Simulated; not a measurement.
The aim was a calculation of C₃H₉Ga, charge +1, doublet, geometry from GFN2-xTB (such geometries of metal compounds can be far from the true shape) (a state made from the parent by changing its charge; the spin is typed, not shown lowest) with BLYP/STO-3G.

The input:
Input:
```yaml
crystal:
  periodic: [false, false, false]
  atoms:
    - {symbol: Ga, position_ang: [-0.10800861, -0.11117636, -0.00855833]}
    - {symbol: C, position_ang: [-1.53757200, -1.54702988, -0.14739831]}
    - {symbol: H, position_ang: [-1.35825288, -2.16902201, -1.03024106]}
    - {symbol: H, position_ang: [-2.52351774, -1.07925486, -0.23737894]}
    - {symbol: H, position_ang: [-1.51426668, -2.17951398, 0.74618352]}
    - {symbol: C, position_ang: [0.16620875, 1.82685741, -0.91483743]}
    - {symbol: H, position_ang: [1.16046342, 1.86214239, -1.35894055]}
    - {symbol: H, position_ang: [0.04128769, 2.57037161, -0.12792575]}
    - {symbol: H, position_ang: [-0.62646567, 1.87693107, -1.66125405]}
    - {symbol: C, position_ang: [1.73427024, 0.09315134, 1.09157959]}
    - {symbol: H, position_ang: [1.70336765, 1.03473657, 1.63910385]}
    - {symbol: H, position_ang: [2.54834324, 0.06614606, 0.36764782]}
    - {symbol: H, position_ang: [1.73986585, -0.77394293, 1.75205008]}
basis:
  gaussian:
    orbitals: STO-3G
hamiltonian:
  xc: blyp
total_charge: 1
magnetization: {spin_polarized: true, initial_magnetization: 1}
accuracy: tight
```

What the program printed (banner, timings and long lists left out):

```
Error: YAML parse error: error: line 24 column 1: unknown variant `tight`, expected one of low, medium, high
  --> <input>:24:1
   |
22 | total_charge: 1
23 | magnetization: {spin_polarized: true, initial_magnetization: 1}
24 | accuracy: tight
   | ^ unknown variant `tight`, expected one of low, medium, high
```

Question: Diagnose this run.

Answer: accuracy has a value that isn't offered. The program stops before any SCF cycle: `Error: YAML parse error: error: line 24 column 1: unknown variant 'tight', expected one of low, medium, high`. Mend: low, medium or high.
```diff
 magnetization: {spin_polarized: true, initial_magnetization: 1}
-accuracy: tight
```
The mended run converges to -2020.17362 Eh.
